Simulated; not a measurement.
Species: C₅H₆N, SMILES `C1=CN=CC[CH+]1` with one electron removed (charge 2, multiplicity 2).

Problem. Give a relaxed geometry from PBE0-D4/def2-TZVP run with an electronic-structure code.

Solution. the end point of this relaxation (outside a Z-matrix the atoms follow the SMILES, hydrogens last).
Z-matrix (Å, degrees):
```
C
C 1 1.3853
H 2 1.0877 1 123.30
H 1 1.0915 2 120.02 3 0.06
C 2 1.3952 3 119.08 1 -179.97
N 5 1.3357 2 116.51 3 -179.98
C 6 1.2688 5 133.71 2 -0.03
H 5 1.0948 6 118.50 7 -179.96
H 7 1.0973 6 122.29 5 -180.00
C 1 1.4545 4 117.57 2 -179.92
H 10 1.1181 1 111.60 4 -54.73
H 10 1.1181 11 98.68 7 113.16
```
